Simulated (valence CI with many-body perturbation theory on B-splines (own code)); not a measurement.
## E1 transitions of Ac58+

Method: configuration interaction combined with many-body perturbation theory (CI+MBPT): three valence electrons over a frozen Dirac-Fock core [Ar] 3d10, a basis of 11 s, 11 p, 10 d, 8 f, 5 g, 2 h functions for each j, with the one-electron correlation potential Σ1, the two-electron term Σ2, the three-electron term Σ3, Breit, model QED; selected CI, second order for the rest, scaled by the run's own slope (own B-spline code, finite nucleus).

No measured spectrum was set against this ion. As an estimate, large intervals hold to a few tenths of a per cent, small ones and those within an open d or f shell to about a per cent.

Lines 151 to 200 of 561 in falling wavelength, among levels below 11507 × 10³ cm⁻¹, chosen from the strongest by gf and those to the six lowest levels. Wavelengths and rates use the calculated energies. Electric multipoles are in the length gauge, E1 and E2 with the static RPA response of the core. Weak lines are less certain than strong ones. Lines between different terms over intervals too small for the method are left out, as are lines whose strength nearly cancels. The highest levels of a list are the least certain.

Levels are named by their leading jj configuration (3d3/2^4 stands for four electrons in 3d with j = 3/2), which in mixed levels can hold well under half, so a name can repeat and another be missing. Letters in brackets count levels of one name in rising energy.

```tsv
λ vac (nm)	Upper	Lower	A (s⁻¹)	S (a.u.) with core polarisation	S without
4.724	(4s 4d5/2 4f5/2) J=5/2 [a]	(4s 4d3/2 4d5/2) J=3/2 [b]	1.63e+11	5.10e-02	5.34e-02
4.719	(4s 4d3/2 4d5/2) J=7/2 [a]	(4s 4p3/2 4d3/2) J=5/2 [a]	1.28e+11	5.30e-02	5.56e-02
4.717	(4s 4p1/2 4d5/2) J=3/2	(4s 4p1/2 4p3/2) J=3/2 [b]	1.52e+11	3.14e-02	3.29e-02
4.714	(4s 4d5/2 4f5/2) J=5/2 [b]	(4s 4p3/2 4f7/2) J=5/2 [a]	1.05e+11	3.27e-02	3.43e-02
4.712	(4s 4d5/2^2) J=1/2	(4s 4p3/2 4d5/2) J=3/2 [b]	8.19e+11	8.46e-02	8.86e-02
4.710	(4s 4d5/2 4f7/2) J=9/2	(4s 4p3/2 4f7/2) J=7/2 [a]	2.66e+11	1.37e-01	1.43e-01
4.709	(4s 4p3/2 4f7/2) J=5/2 [c]	(4s 4p3/2 4d5/2) J=5/2 [a]	2.37e+11	7.33e-02	7.67e-02
4.706	(4p1/2 4d3/2 4d5/2) J=5/2 [a]	(4p1/2 4p3/2 4d3/2) J=5/2 [a]	2.79e+11	8.62e-02	9.03e-02
4.705	(4s 4d5/2^2) J=3/2	(4s 4p3/2 4d5/2) J=1/2	5.54e+11	1.14e-01	1.19e-01
4.698	(4s 4d5/2 4f5/2) J=7/2 [a]	(4s 4d3/2 4d5/2) J=5/2 [c]	2.29e+11	9.36e-02	9.81e-02
4.690	(4p1/2 4d3/2 4d5/2) J=3/2 [a]	(4p1/2 4p3/2 4d3/2) J=3/2 [a]	3.78e+11	7.70e-02	8.07e-02
4.689	(4s 4d5/2 4f5/2) J=3/2 [b]	(4s 4p3/2 4f7/2) J=5/2 [a]	2.03e+11	4.13e-02	4.32e-02
4.687	(4p1/2 4d3/2 4d5/2) J=3/2 [b]	(4p1/2 4p3/2 4d3/2) J=3/2 [b]	1.62e+11	3.29e-02	3.44e-02
4.686	(4p1/2^2 4d5/2) J=5/2	(4p1/2^2 4p3/2) J=3/2	5.17e+11	1.57e-01	1.65e-01
4.685	(4p1/2 4d5/2^2) J=1/2	(4p1/2 4p3/2 4d5/2) J=1/2	3.31e+11	3.36e-02	3.52e-02
4.679	(4s 4d3/2 4d5/2) J=3/2 [b]	(4s 4p3/2 4d3/2) J=3/2 [b]	3.51e+11	7.11e-02	7.44e-02
4.678	(4p1/2 4d5/2^2) J=1/2	(4p1/2 4p3/2 4d5/2) J=3/2 [b]	9.11e+11	9.21e-02	9.65e-02
4.676	(4s 4d5/2 4f5/2) J=9/2	(4s 4p3/2 4f5/2) J=7/2 [a]	7.09e+11	3.58e-01	3.74e-01
4.673	(4s 4d5/2 4f5/2) J=5/2 [a]	(4s 4d3/2 4d5/2) J=5/2 [c]	1.33e+11	4.01e-02	4.20e-02
4.669	(4s 4p3/2 4d5/2) J=5/2 [a]	(4s 4p3/2^2) J=5/2	5.16e+11	1.55e-01	1.63e-01
4.669	(4p1/2 4p3/2 4d5/2) J=3/2 [b]	(4p1/2 4p3/2^2) J=1/2	5.49e+11	1.10e-01	1.15e-01
4.665	(4s 4d3/2 4d5/2) J=5/2 [a]	(4s 4p3/2 4d3/2) J=5/2 [a]	1.94e+11	5.82e-02	6.09e-02
4.663	(4p1/2 4p3/2 4d5/2) J=1/2	(4p1/2 4p3/2^2) J=1/2	7.84e+11	7.84e-02	8.22e-02
4.663	(4s 4d5/2 4f5/2) J=11/2	(4s 4p3/2 4f7/2) J=9/2 [a]	6.56e+11	3.94e-01	4.13e-01
4.658	(4s 4d3/2 4d5/2) J=5/2 [a]	(4s 4p3/2 4d3/2) J=3/2 [a]	1.66e+11	4.97e-02	5.22e-02
4.656	(4p1/2 4d3/2 4d5/2) J=1/2	(4p1/2 4p3/2 4d3/2) J=1/2 [a]	5.84e+11	5.82e-02	6.10e-02
4.644	(4s 4p3/2 4d5/2) J=1/2	(4s 4p3/2^2) J=1/2	8.49e+11	8.39e-02	8.80e-02
4.627	(4s 4d5/2 4f5/2) J=7/2 [a]	(4s 4d3/2 4d5/2) J=5/2 [b]	5.14e+11	2.01e-01	2.10e-01
4.625	(4s 4d5/2^2) J=9/2	(4s 4p3/2 4d5/2) J=7/2 [a]	7.68e+11	3.75e-01	3.92e-01
4.624	(4s 4p1/2 4d5/2) J=7/2	(4s 4p1/2 4p3/2) J=5/2	5.50e+11	2.14e-01	2.24e-01
4.623	(4s 4d5/2^2) J=1/2	(4s 4p3/2 4d5/2) J=1/2	4.25e+11	4.15e-02	4.34e-02
4.606	(4s 4d5/2 4f5/2) J=3/2 [a]	(4s 4p3/2 4f5/2) J=1/2	2.21e+11	4.26e-02	4.46e-02
4.606	(4s^2 4d5/2) J=5/2	(4s^2 4p3/2) J=3/2	7.18e+11	2.08e-01	2.18e-01
4.593	(4p3/2^2 4d5/2) J=3/2	(4p3/2^3) J=3/2	1.15e+12	2.21e-01	2.31e-01
4.593	(4s 4d5/2 4f7/2) J=9/2	(4s 4p3/2 4f7/2) J=9/2 [a]	2.57e+11	1.23e-01	1.29e-01
4.592	(4s 4d5/2 4f5/2) J=5/2 [a]	(4s 4p3/2 4f5/2) J=3/2 [a]	2.63e+11	7.54e-02	7.90e-02
4.585	(4s 4d5/2 4f5/2) J=9/2	(4s 4d3/2 4d5/2) J=7/2 [b]	1.59e+11	7.57e-02	7.92e-02
4.583	(4s 4d3/2 4d5/2) J=3/2 [a]	(4s 4p3/2 4d3/2) J=1/2 [a]	3.46e+11	6.57e-02	6.88e-02
4.580	(4s 4d3/2 4d5/2) J=3/2 [a]	(4s 4p3/2 4d3/2) J=3/2 [a]	2.83e+11	5.37e-02	5.62e-02
4.579	(4s 4p1/2 4f5/2) J=5/2 [b]	(4s 4p1/2 4d3/2) J=3/2 [b]	3.01e+11	8.56e-02	8.95e-02
4.577	(4p1/2 4p3/2 4d5/2) J=7/2 [b]	(4p1/2 4p3/2^2) J=5/2	1.04e+12	3.93e-01	4.11e-01
4.571	(4p1/2 4p3/2 4d5/2) J=5/2 [b]	(4p1/2 4p3/2^2) J=5/2	1.66e+11	4.70e-02	4.93e-02
4.571	(4s 4p1/2 4d5/2) J=5/2 [a]	(4s 4p1/2 4p3/2) J=3/2 [a]	6.86e+11	1.94e-01	2.03e-01
4.569	(4s 4d5/2^2) J=7/2	(4s 4p3/2 4d5/2) J=7/2 [b]	2.62e+11	9.86e-02	1.03e-01
4.568	(4s 4d5/2^2) J=5/2	(4s 4p3/2 4d5/2) J=3/2 [a]	1.50e+11	4.23e-02	4.43e-02
4.562	(4s 4d5/2 4f5/2) J=1/2	(4s 4p3/2 4f5/2) J=1/2	6.00e+11	5.63e-02	5.89e-02
4.561	(4p1/2 4p3/2 4f5/2) J=5/2 [b]	(4p1/2 4p3/2 4d3/2) J=3/2 [b]	6.16e+11	1.73e-01	1.81e-01
4.557	(4s 4p3/2 4d5/2) J=3/2 [b]	(4s 4p3/2^2) J=1/2	6.48e+11	1.21e-01	1.27e-01
4.556	(4s 4d5/2 4f5/2) J=7/2 [b]	(4s 4d3/2 4d5/2) J=5/2 [c]	2.62e+11	9.80e-02	1.02e-01
4.556	(4s 4p3/2 4d5/2) J=5/2 [b]	(4s 4p3/2^2) J=3/2	1.31e+12	3.67e-01	3.85e-01
```

Timing: a run of the calculation behind this took 1.7 min of wall time on one thread of Arm Neoverse V1. The host was shared with other jobs, which can slow a run.
